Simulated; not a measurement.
`[CH3][GeH2][CH]=O` + `[CH3][ZnH]` → `O=C[CH2][ZnH]` + `[CH3][GeH3]`  (formal exchange of groups at a C–Ge bond)

Isolated molecules relaxed with PBE0-D4/def2-TZVP; ΔE leaves out vibrations. CCSD(T)/CBS is the MP2 limit (def2-TZVPP, def2-QZVPP) plus CCSD(T) − MP2 in def2-TZVPP, frozen cores. DFT in def2-TZVPP. For Ge outer-core shells are correlated without core-valence functions, which leaves a few kJ/mol of doubt a bond. Scalar relativity is left out up to krypton. One conformer a species, not always the lowest.

```csv
level,ΔE (kJ/mol),difference from CCSD(T)/CBS
PBE-D4,-29.8,-1.6
PBE0-D4,-34.1,-5.9
ωB97X-V,-30.7,-2.5
B2PLYP,-29.9,-1.7
PBE,-30.1,-1.9
r2SCAN,-33.6,-5.4
PBE0,-34.5,-6.3
HF/def2-TZVPP,-40.1,-11.9
MP2/def2-TZVPP,-29.6,-1.4
SCS-MP2/def2-TZVPP,-28.4,-0.2
CCSD/def2-TZVPP,-28.4,-0.2
CCSD(T)/def2-TZVPP,-27.7,0.5
MP2/def2-QZVPP,-30.2,-2.0
SCS-MP2/def2-QZVPP,-29.0,-0.8
HF/CBS(def2),-41.1,-12.9
MP2/CBS(def2),-30.1,-1.9
CCSD(T)/CBS,-28.2,0
```

Largest T1 diagnostic among the species: 0.016.

In def2-TZVPP, CCSD(T) changes the Hartree–Fock value by +12.4 kJ/mol (the triples alone add +0.7 kJ/mol) and MP2 changes it by +10.5 kJ/mol. From PBE to PBE0 (25 % exact exchange), in def2-TZVPP and without D4, ΔE moves by −4.4 kJ/mol.

CCSD(T)/CBS has its own doubt, a few kJ/mol and more with outer-core shells, so smaller differences from it don't rank the levels.

Wall times of runs on species here (6 to 10 atoms): PBE-D4/def2-TZVPP single point (4 runs), 0.9 to 2.6 s each; wB97X-V/def2-TZVPP single point (4 runs), 2.5 to 8 s each; MP2/def2-QZVPP single point (2 runs), 18 to 32 s each; CCSD(T)/def2-TZVPP single point (2 runs), 32 s to 2.4 min each. They ran on 2 to 4 threads of various AMD EPYC and Arm Neoverse processors (where recorded). Some hosts were shared, so the times are rough. The program was a development build.
